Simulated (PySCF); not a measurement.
This script is equivalent to a calculation on Th(73+) (thorium, charge +73).

```python
from pyscf import gto, scf, dft, mp, cc
mol = gto.M(atom="Th 0 0 0", charge=73, spin=1, symmetry="D2h",
            basis=gto.etbs([(0, 17, 24, 2.5), (1, 13, 31, 2.5), (2, 4, 120, 2.7), (3, 4, 190, 2.7)]),
            nucmod="G")
mf = scf.UHF(mol).sfx2c1e()
mf.irrep_nelec = {'Ag': (3, 3), 'B1u': (2, 2), 'B2u': (2, 2), 'B3u': (2, 1)}
mf.kernel()
```

(1) What total energy does it give?

(2) Which occupied shell lies highest, and where?

(3) What is ⟨S²⟩, and what would a pure spin state give?

Spin-orbit coupling, absent here, splits the open shell strongly.

Answers

(1) -19885.18307 hartree (calculated).

(2) 3p β, at -9645.7 eV.

(3) 0.750, against 0.75.
